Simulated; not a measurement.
Lr I, configuration [Rn] 5f14 7s1 7p2 (not the ground configuration).

Method: Dirac Kohn-Sham, PBE, spin-unpolarised, spherical densities, finite nucleus; open shells are shared between the two j in proportion to 2j + 1; Fermi nuclear charge, rms radius 5.95 fm (estimated from 0.836 A^(1/3) + 0.57 fm); computed with a radial shooting solver on a logarithmic mesh with Libxc functionals.

Energy parts (eV):
total: -1026584.79
kinetic: 1351048.06
electron-nucleus: -2737398.31
Hartree: 375936.22
exchange-correlation: -16170.77

Orbitals (lengths in bohr, moments of r in powers of bohr; r(max) is where P^2 peaks):
orbital	occ.	eigenvalue (eV)	r(max)	<r^4>	<1/r>	small-component weight
1s1/2	2	-153255.3	0.006496	1.047e-07	152.6	1.67e-01
2s1/2	2	-29942.30	0.04045	0.00001332	39.72	4.03e-02
2p1/2	2	-29044.78	0.02771	7.271e-06	39.87	4.06e-02
2p3/2	4	-22214.72	0.03820	0.00001720	26.01	3.25e-02
3s1/2	2	-7821.805	0.1151	0.0004737	14.21	1.40e-02
3p1/2	2	-7397.357	0.1056	0.0003909	14.16	1.41e-02
3p3/2	4	-5777.959	0.1261	0.0007288	10.47	1.16e-02
3d3/2	4	-5111.481	0.09607	0.0004474	10.38	1.15e-02
3d5/2	6	-4807.959	0.1013	0.0005293	9.735	1.10e-02
4s1/2	2	-2120.320	0.2550	0.009119	6.091	5.32e-03
4p1/2	2	-1919.640	0.2498	0.008986	5.992	5.23e-03
4p3/2	4	-1474.251	0.2882	0.01552	4.732	4.30e-03
4d3/2	4	-1158.706	0.2746	0.01527	4.562	4.08e-03
4d5/2	6	-1081.097	0.2850	0.01757	4.334	3.87e-03
4f5/2	6	-665.3371	0.2364	0.01575	4.103	3.53e-03
4f7/2	8	-643.4025	0.2409	0.01682	4.018	3.44e-03
5s1/2	2	-498.6117	0.5157	0.1443	2.780	1.89e-03
5p1/2	2	-413.8541	0.5244	0.1641	2.670	1.78e-03
5p3/2	4	-295.6033	0.5998	0.2880	2.182	1.42e-03
5d3/2	4	-171.7933	0.6308	0.4301	1.964	1.19e-03
5d5/2	6	-154.4887	0.6540	0.5061	1.870	1.11e-03
6s1/2	2	-74.3994	1.074	3.447	1.155	4.62e-04
6p1/2	2	-48.5120	1.157	5.417	1.031	3.74e-04
6p3/2	4	-29.9984	1.378	12.11	0.8179	2.50e-04
5f5/2	6	-17.2191	0.7559	2.791	1.368	6.38e-04
5f7/2	8	-14.5629	0.7724	3.351	1.324	6.03e-04
7s1/2	1	-7.4725	2.794	226.2	0.3851	5.52e-05
7p1/2	0.666667	-3.4932	3.540	664.1	0.2954	3.10e-05
7p3/2	1.33333	-2.2627	4.338	1467	0.2397	2.07e-05

The highest occupied level is 7p3/2 at -2.263 eV. Summed over all electrons, <r^2> = 113.1 bohr^2, which gives a Langevin (diamagnetic) susceptibility term of -89.6 x 10^-6 cm^3/mol. The electron density at the nucleus is 1.574e+07 e/bohr^3.

Cost: the calculation behind this took 0.26 s on one thread (processor not recorded).
